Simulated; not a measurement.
Input (PBE/def2-TZVP):

Input:
```yaml
crystal:
  periodic: [false, false, false]
  atoms:
    - {symbol: Mn, position_ang: [-0.00000000, -0.00000000, -0.39540770]}
    - {symbol: O, position_ang: [0.00000000, 0.00000000, 1.23564905]}
basis:
  gaussian:
    orbitals: def2-TZVP
hamiltonian:
  xc: {name: PBE}
magnetization: {spin_polarized: true, initial_magnetization: 5}
relax: {f_tol: 0.003, max_steps: 100}
```

End of the output:

```
integrals: 0.02 GiB planned
593 factors; their error is unknown
mean field: 0.19 GiB planned
mean field evaluation 1: about -33348.5626 eV, gradient 5.6e1 eV
mean field evaluation 2: about -33206.0793 eV, gradient 1.8e2 eV
mean field evaluation 4: about -33332.8821 eV, gradient 9.7e1 eV
mean field evaluation 8: about -33359.2771 eV, gradient 2.3e-1 eV
mean field evaluation 16: about -33359.2734 eV, gradient 2.4e-4 eV
mean field -33359.27343400 eV, -1225.9306869717 hartree, gradient 3.1e-5 eV, S^2 8.788843; 3 other end points of the search recorded, 0 dependent functions left out
the calculation of the forces begins
reference -33359.27348147 eV, -1225.9306887164 hartree; 19, 14 occupied and 57, 62 virtual orbitals, 593 factors
relax step   1: F+E_penalty+E_count = -33359.27343400 eV  Δ(F+E_penalty+E_count) = +0.000e0 eV  max|allowed force component| = 2.581e-1 eV/Å  Δτ_max = 0.0000 Å  (81 SCF iters, accepted)
these checks for a lower state are left out or cut short: starts, cluster_reference, orbital_swaps, neighbouring_geometries, increment
integrals: 0.02 GiB planned
593 factors; their error is unknown
mean field: 0.19 GiB planned
mean field evaluation 32: about -33359.2781 eV, gradient 1.6e-1 eV
mean field -33359.27408767 eV, -1225.9307109939 hartree, gradient 2.2e-5 eV, S^2 8.788324; 0 other end points of the search recorded, 0 dependent functions left out
the calculation of the forces begins
reference -33359.27413518 eV, -1225.9307127399 hartree; 19, 14 occupied and 57, 62 virtual orbitals, 593 factors
relax step   2: F+E_penalty+E_count = -33359.27408767 eV  Δ(F+E_penalty+E_count) = -6.537e-4 eV  max|allowed force component| = 1.360e-1 eV/Å  Δτ_max = 0.0017 Å  (33 SCF iters, accepted)
these checks for a lower state are left out or cut short: starts, cluster_reference, orbital_swaps, neighbouring_geometries, increment
integrals: 0.02 GiB planned
593 factors; their error is unknown
mean field: 0.19 GiB planned
mean field -33359.27433463 eV, -1225.9307200695 hartree, gradient 2.2e-5 eV, S^2 8.787755; 0 other end points of the search recorded, 0 dependent functions left out
the calculation of the forces begins
reference -33359.27438218 eV, -1225.9307218168 hartree; 19, 14 occupied and 57, 62 virtual orbitals, 593 factors
relax step   3: F+E_penalty+E_count = -33359.27433463 eV  Δ(F+E_penalty+E_count) = -2.470e-4 eV  max|allowed force component| = 1.999e-3 eV/Å  Δτ_max = 0.0018 Å  (32 SCF iters, accepted)
integrals: 0.02 GiB planned
593 factors; their error is unknown
mean field: 0.19 GiB planned
mean field evaluation 64: about -33359.2743 eV, gradient 9.5e-4 eV
mean field -33359.27433463 eV, -1225.9307200695 hartree, gradient 2.6e-5 eV, S^2 8.787755; 4 other end points of the search recorded, 0 dependent functions left out
the calculation of the forces begins
reference -33359.27438218 eV, -1225.9307218168 hartree; 19, 14 occupied and 57, 62 virtual orbitals, 593 factors
Total energy: -33359.27438218 eV, -1225.9307218168 hartree
Atom 0 at    -0.000000    -0.000000    -0.391915 Å, force     0.000000    -0.000000    -0.002000 eV/Å
Atom 1 at     0.000000     0.000000     1.232156 Å, force    -0.000000     0.000000     0.002000 eV/Å
Dipole moment:    -0.000000     0.000000    -0.898806 e Å
```

The spin state was set by rule; other spins were not relaxed.
